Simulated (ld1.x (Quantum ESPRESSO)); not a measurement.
# Configuration tests for protactinium (Pa) (TM)

| Item | Value |
| --- | --- |
| Element | Pa |
| Generator | ld1.x (Quantum ESPRESSO) 7.5 |
| Type | norm-conserving Troullier–Martins (Kleinman–Bylander form) |
| Functional | LDA (PZ) |
| Relativity | scalar-relativistic |
| Frozen core | [Rn] |
| Valence charge | 5 |
| Reference configuration | 5f2 6d1 7s1.5 7p0 (charge +0.5) |
| Partial waves | 7s (bound): rc 2.85 bohr; 7p (bound, empty): rc 4.20 bohr; 5f (bound): rc 1.90 bohr; 6d (bound): rc 2.70 bohr |
| Local potential | the d channel |
| Core correction | a·sin(br)/r model core, default radius (core density twice the valence density) |

Energies are relative to the spin-unpolarised reference configuration 5f2 6d1 7s1.5 7p0; without spin polarisation the order of configurations can differ from experiment. Not all tests gave a result: 6 of 9 tests not solved or not reliable. Left out of the table: 5f2 6d1 7s2 7p0 (solver errors, printed error -108 eV); 5f2 6d0 7s2 7p0 (solver errors, printed error -67.2 eV); 5f1 6d1 7s2 7p0 (solver errors, printed error -59.3 eV); 5f2 6d1.5 7s1.5 7p0 (solver errors, printed error -99.3 eV); 5f2 6d1 7s1.5 7p0 (spin-polarised) (solver errors, printed error +2.1 eV); 5f2 6d1 7s2 7p0 (spin-polarised) (solver errors, printed error -231 meV).

```
valence configuration  charge  ΔE all-electron (eV)  error AE − PS (meV)
      5f2 6d1 7s1 7p0      +1                 4.038                  -15
      5f2 6d1 7s0 7p0      +2                16.155                  -43
      5f1 6d0 7s0 7p0      +4                65.539                -1752
```

Levels in the configuration 5f2 6d1 7s0 7p0:

| level | all-electron (eV) | pseudo (eV) |
| --- | --- | --- |
| 5f | -15.318 | -15.454 |
| 6d | -14.220 | -14.315 |

Note: ghost state, extra bound levels that the all-electron valence spectrum of the same l lacks: s at -7.6 eV. A true bound ghost makes a file unfit for plane-wave use.

Timing: the calculation behind this took 3.8 s on one thread (processor not recorded).
